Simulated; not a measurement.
A made-up structure of C$_{2}$H$_{5}$BS, closed shell:

```csv
atom,x (Å),y (Å),z (Å)
C1,-0.2105,-0.3049,-0.4488
B2,0.1581,1.1950,-0.1840
C3,0.1815,-1.4386,0.5049
S4,-1.1847,-1.4501,1.3763
H5,1.0048,1.4714,-0.9115
H6,0.5286,1.4125,0.8827
H7,-0.7152,1.9011,-0.4313
H8,-0.7110,-0.5892,-1.3389
H9,1.0275,-2.1008,0.6782
```

It is relaxed with PBE-D4/def2-SVP and then PBE0-D4/def2-TZVP. Atoms count as bonded within 1.22 times the sum of their covalent radii (H–H: 0.88 Å). The end point is not checked to be a true minimum.

(1) Does its bonding change? (Judge from chemistry; the calculation decides.)

Results:

(1) The calculation gives: Yes. Formed: C1–H5; broken: B2–H5.

Where it ends: The first stage lowers the energy by 2.37 eV in 18 steps. It ends as C₂H₅BS ([BH2][CH2][CH][S]):
```json
{"atom": "C1", "x (Å)": "-0.1164", "y (Å)": "-0.0943", "z (Å)": "-0.5042"}
{"atom": "B2", "x (Å)": "0.0548", "y (Å)": "1.3465", "z (Å)": "0.0683"}
{"atom": "C3", "x (Å)": "0.0754", "y (Å)": "-1.1799", "z (Å)": "0.4796"}
{"atom": "S4", "x (Å)": "-1.0168", "y (Å)": "-2.2918", "z (Å)": "0.8839"}
{"atom": "H5", "x (Å)": "0.7523", "y (Å)": "-0.0863", "z (Å)": "-1.1979"}
{"atom": "H6", "x (Å)": "0.7205", "y (Å)": "1.5390", "z (Å)": "1.0428"}
{"atom": "H7", "x (Å)": "-0.4267", "y (Å)": "2.2716", "z (Å)": "-0.5144"}
{"atom": "H8", "x (Å)": "-1.0110", "y (Å)": "-0.2363", "z (Å)": "-1.1125"}
{"atom": "H9", "x (Å)": "1.0470", "y (Å)": "-1.1722", "z (Å)": "0.9820"}
```

Labels in which every atom is bracketed show which atoms are joined, not bond orders.

For scale, one of the runs: PBE0-D4/def2-TZVP relaxation, 160 basis functions, launched by `dft run in.yaml --threads 2 --pin off --events-out ev --progress --plain --max-ram 4352MiB`. Hardware: 2 CPU threads of an Arm Neoverse V1, shared host. Wall time about 44 s.
